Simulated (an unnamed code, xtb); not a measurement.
## Two isomers of C4H10Si2

We compare X, `C=C([SiH3])/C=C\[SiH3]`, a singlet, with Y, `[SiH3]/C=C/C=C/[SiH3]`, a singlet. Both are isolated molecules in the gas phase, relaxed with B3LYP-D3(BJ)/def2-SVP; the shapes shown needn't be the lowest conformers.

X (Å):

```yaml
atoms:
  - { symbol: C, position_ang: [-0.1978, -1.4892, -1.2638] }
  - { symbol: C, position_ang: [-0.9196, -0.7557, -0.3947] }
  - { symbol: C, position_ang: [-0.3546, -0.2744, 0.8811] }
  - { symbol: C, position_ang: [0.8446, 0.3203, 1.0520] }
  - { symbol: Si, position_ang: [-2.7120, -0.3058, -0.7824] }
  - { symbol: Si, position_ang: [2.0900, 0.7920, -0.2721] }
  - { symbol: H, position_ang: [0.8263, -1.8052, -1.0343] }
  - { symbol: H, position_ang: [-0.6078, -1.8230, -2.2216] }
  - { symbol: H, position_ang: [-3.1181, -0.9509, -2.0630] }
  - { symbol: H, position_ang: [-3.6009, -0.7749, 0.3223] }
  - { symbol: H, position_ang: [-2.8688, 1.1739, -0.8959] }
  - { symbol: H, position_ang: [-1.0096, -0.3870, 1.7572] }
  - { symbol: H, position_ang: [1.1018, 0.6079, 2.0799] }
  - { symbol: H, position_ang: [2.8490, 1.9838, 0.2107] }
  - { symbol: H, position_ang: [1.4187, 1.1203, -1.5609] }
  - { symbol: H, position_ang: [3.0835, -0.2960, -0.5248] }
```

Y (Å):

| atom | x (Å) | y (Å) | z (Å) |
| --- | --- | --- | --- |
| C | -1.5999 | -0.1486 | -1.5377 |
| C | -0.5951 | -0.5954 | -0.7533 |
| C | 0.1579 | 0.2362 | 0.1767 |
| C | 1.1624 | -0.2106 | 0.9615 |
| Si | -2.5593 | -1.2250 | -2.7267 |
| Si | 2.1207 | 0.8660 | 2.1514 |
| H | -2.4291 | -0.7192 | -4.1264 |
| H | -2.0330 | -2.6191 | -2.6562 |
| H | -4.0137 | -1.2293 | -2.3856 |
| H | -1.8614 | 0.9165 | -1.4637 |
| H | -0.3000 | -1.6523 | -0.7943 |
| H | -0.1372 | 1.2931 | 0.2177 |
| H | 1.4240 | -1.2756 | 0.8877 |
| H | 1.5938 | 2.2598 | 2.0808 |
| H | 1.9896 | 0.3598 | 3.5508 |
| H | 3.5754 | 0.8711 | 1.8114 |

Quicker runs give these differences E(Y) − E(X): GFN2-xTB −0.146 eV; HF/STO-3G −0.264 eV (at GFN2-xTB geometries); r2SCAN-D4/def2-SVP −0.270 eV (at GFN2-xTB geometries).

Question: Estimate E(Y) − E(X) at the level CCSD(T)/def2-SVP + ΔMP2/def2-TZVPP.

Answer: Calculated at CCSD(T)/def2-SVP + ΔMP2/def2-TZVPP: E(Y) − E(X) = −0.209 eV, so structure Y lies lower.

The same difference at several levels:

```
                             level               geometry  E(Y) − E(X) (eV)  departure from the last row (eV)  job, with rough time for the two
                          GFN2-xTB               GFN2-xTB              −0.146                            +0.062                      optimisation
                         HF/STO-3G               GFN2-xTB              −0.264                            −0.056              single point, 0.38 s
                r2SCAN-D4/def2-SVP               GFN2-xTB              −0.270                            −0.062               single point, 3.2 s
             B3LYP-D3(BJ)/def2-SVP  B3LYP-D3(BJ)/def2-SVP              −0.228                            −0.020                optimisation, 38 s
                       HF/def2-SVP  B3LYP-D3(BJ)/def2-SVP              −0.313                            −0.104           part of the CCSD(T) run
                      MP2/def2-SVP  B3LYP-D3(BJ)/def2-SVP              −0.193                            +0.016           part of the CCSD(T) run
                  CCSD(T)/def2-SVP  B3LYP-D3(BJ)/def2-SVP              −0.199                            +0.009                      single point
CCSD(T)/def2-SVP + ΔMP2/def2-TZVPP  B3LYP-D3(BJ)/def2-SVP              −0.209                                                  single point, 44 s
```

As drawn, both hold the same kinds of bond in the same numbers.

The levels shown agree on the order. The largest departure from CCSD(T)/def2-SVP + ΔMP2/def2-TZVPP is that of HF/def2-SVP, 0.104 eV. The last row adds to CCSD(T) the change of the MP2 difference between the two basis sets, here −0.009 eV.

With thermal terms from frequencies at re-optimised GFN2-xTB minima (ideal gas, soft modes damped towards free rotors, one conformer each, 298.15 K, 1 atm): on the last row, ΔE + ΔZPE = −0.213, ΔH = −0.202, ΔG = −0.219 eV.

The correlated steps freeze 14 core orbitals. Programs: unnamed code, xtb 6.7.1; the last row on 2 threads of Intel(R) Xeon(R) 6975P-C (Granite Rapids) on a shared host.

Wall time of the runs with 16 atoms in the input: unnamed code (10 runs), 0.18 to 25 s each. They ran on 2 threads of Intel Xeon 6975P-C (Granite Rapids). The machines were shared, so the times are rough. The unnamed code was a development build.
